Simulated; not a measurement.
The rhenium ion Re2+, 73 electrons, occupied as [Xe] 4f14 5d5. All-electron calculation, Dirac Kohn-Sham, LDA (Slater exchange, Perdew-Wang correlation), spin-unpolarised, spherical densities, finite nucleus; open shells fill j = l - 1/2 first; Fermi nuclear charge, rms radius 5.3698 fm. Program: a radial shooting solver on a logarithmic mesh with Libxc functionals.

Normalised radial functions P(r) = r R(r) (large component), r in bohr:

```
   r/bohr * 4f7/2, o 5d3/2, + 5d5/2 (the largest magnitude, 1.3, reaches the edge; | marks zero, & curves that meet)
 0.001059                             &
 0.001447                             &
 0.001961                             &
 0.002658                             &
 0.003603                             &
 0.004883                             &
  0.00667                             &
  0.00904                             &
  0.01225                             &
   0.0166                             &
  0.02268                             &
  0.03074                             *&
  0.04167                             * &
  0.05647                             |* &
  0.07653                             | * &
   0.1046                             |   *&
   0.1417                             |   &   *
    0.192                             |&             *
   0.2603                         &   |                     *
   0.3556                     o+      |                          *
   0.4819                       &     |                          *
   0.6531                             |+o                   *
   0.8851                             |         +o   *
      1.2                             |       *       &
    1.639                             |  *            &
    2.221                             |*          &
     3.01                             *      &
    4.079                             *  &
    5.573                             *&
    7.553                             &
    10.24                             &
```

4f7/2: eigenvalue -57.609 eV, 0 radial nodes, <r> = 0.585 bohr, 90 % of the charge inside 0.963 bohr. 5d3/2: eigenvalue -22.060 eV, 2 radial nodes at r = 0.205, 0.609 bohr, <r> = 1.76 bohr, 90 % of the charge inside 2.72 bohr. 5d5/2: eigenvalue -21.081 eV, 2 radial nodes at r = 0.209, 0.623 bohr, <r> = 1.82 bohr, 90 % of the charge inside 2.81 bohr.

The calculation behind this needed 0.25 s of wall time on one thread (processor not recorded).
